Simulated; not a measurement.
Reactions of CH4BCl, SMILES `CBCl`.

Computed with an electronic-structure code on PBE0-D4/def2-TZVP structures; ΔE is electronic, products minus reactants. CCSD(T)/CBS adds triple-zeta CCSD(T) − MP2 to the extrapolated MP2 energy (def2 sets, frozen cores). This one scheme is used for every species, atoms too. Functionals use def2-TZVPP. No spin–orbit coupling; open shells (•) take unrestricted orbitals. Spin–orbit coupling would lower the free atoms: a little for F. Bonds to Br, Ge, Zn are less sure, by a few kJ/mol each and by 10 to 20 or more in all where they break to atoms, as the def2 sets lack core-valence functions. Scalar relativity is left out up to krypton. Each species was taken in one conformer, which may not be the lowest.

| reaction | HF/CBS(def2) (eV) | ωB97X-V (eV) | CCSD(T)/CBS(def2) (eV) |
| --- | --- | --- | --- |
| `CBCl` + `COC(C)(O)F` → `CC(O)(F)BCl` + `COC` | 1.03 | 1.01 | 1.00 |
| `CBCl` + `CCBO` → `CCB(O)BCl` + CH₄ | 0.45 | 0.32 | 0.30 |
| `CBCl` + `[NH2][GeH]` → `[CH3][Ge][NH2]` + `BCl` | 0.27 | 0.26 | 0.20 |
| `CBCl` + `O[SiH2][SiH3]` → `CBO[SiH2][SiH3]` + HCl | -0.43 | -0.40 | -0.41 |
| `CBCl` + F• → `C[B]Cl`• + H–F | -0.41 | -1.22 | -1.41 |
| `CBCl` + `NC[SiH3]` → `CBNC[SiH3]` + HCl | -0.38 | -0.46 | -0.50 |
| `CBCl` + `C=CBr` → `C=C(Br)BC` + HCl | 0.80 | 0.72 | 0.67 |
| `CBCl` → `BCl` + `[CH2]` (triplet) | 3.54 | 5.20 | 5.09 |
| `CBCl` + `[CH3][Zn][F]` → `[F][Zn][CH2]BCl` + CH₄ | -0.32 | -0.32 | -0.36 |
| `CBCl` + CH₃OH → `COBCl` + CH₄ | -1.51 | -1.46 | -1.46 |

Largest T1 diagnostic: 0.016, for `[CH3][Zn][F]`.

Wall-clock times of runs on species here (2 to 15 atoms): PBE0-D4/def2-TZVPP single point (24 runs), 0.15 to 5.5 s each on 2 to 4 threads, plus one NVIDIA H100 GPU for one of the runs; PBE0-D4/def2-TZVP vibrational analysis (20 runs), 1.2 s to 4.1 min each on 2 to 4 threads. They ran on various AMD EPYC, Arm Neoverse and Intel Xeon processors (where recorded). Some hosts and some GPUs were shared, so the times are rough. The program was a development build.
